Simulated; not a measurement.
MgEt2 (C4H10Mg), 15 atoms. Hardware: 4 threads of Arm Neoverse N1 on a shared host.

Correlated methods freeze 5 core orbitals; core or outer-core shells of Mg are correlated, in sets that lack core-valence functions.

How many basis functions does each of these runs have, and roughly what does it cost? PBE0-D4/def2-TZVP, charge 0 singlet, energy, from earlier orbitals; ωB97M-V/def2-TZVP, charge 0 singlet, energy, from earlier orbitals; r2SCANh-D4/def2-TZVP, charge 0 singlet, energy, from earlier orbitals; r2SCAN-D4/def2-TZVP, charge 0 singlet, energy, from earlier orbitals; CCSD(T)/def2-SVP, charge 0 singlet, energy, from earlier orbitals; B3LYP-D4/def2-TZVP, charge 0 singlet, energy, from earlier orbitals; PBE0-D4/def2-SVP, charge 0 singlet, energy, from earlier orbitals; MP2/def2-TZVP, charge 0 singlet, energy, from earlier orbitals; PBE-D4/def2-TZVP, charge 0 singlet, energy and forces, from earlier orbitals; PBE-D4/def2-SVP, charge 0 singlet, energy, from earlier orbitals; PBE-D4/def2-SVP, charge 0 singlet, relaxation, 4 steps.

Other jobs shared the machine, so times can vary by a factor of up to 3. A dash marks memory too small to be measured apart from the calling script's.

| run | functions | fitting or Cholesky vectors | wall time | peak host memory (GiB) |
| --- | --- | --- | --- | --- |
| PBE-D4/def2-SVP, charge 0 singlet, energy, from earlier orbitals | 124 | 1391 | 1.8 s | – |
| PBE0-D4/def2-SVP, charge 0 singlet, energy, from earlier orbitals | 124 | 1403 | 2.1 s | – |
| MP2/def2-TZVP, charge 0 singlet, energy, from earlier orbitals | 216 | 1566 | 3.5 s | – |
| PBE-D4/def2-TZVP, charge 0 singlet, energy and forces, from earlier orbitals | 216 | 1448 | 3.6 s | – |
| B3LYP-D4/def2-TZVP, charge 0 singlet, energy, from earlier orbitals | 216 | 1448 | 3.9 s | – |
| PBE0-D4/def2-TZVP, charge 0 singlet, energy, from earlier orbitals | 216 | 1448 | 4.8 s | – |
| r2SCAN-D4/def2-TZVP, charge 0 singlet, energy, from earlier orbitals | 216 | 1448 | 6 s | – |
| PBE-D4/def2-SVP, charge 0 singlet, relaxation, 4 steps | 124 | 1391 | 6 s | – |
| r2SCANh-D4/def2-TZVP, charge 0 singlet, energy, from earlier orbitals | 216 | 1448 | 7 s | – |
| ωB97M-V/def2-TZVP, charge 0 singlet, energy, from earlier orbitals | 216 | 1448 | 14 s | 0.67 |
| CCSD(T)/def2-SVP, charge 0 singlet, energy, from earlier orbitals | 124 | 1260 | 24 s | 0.86 |
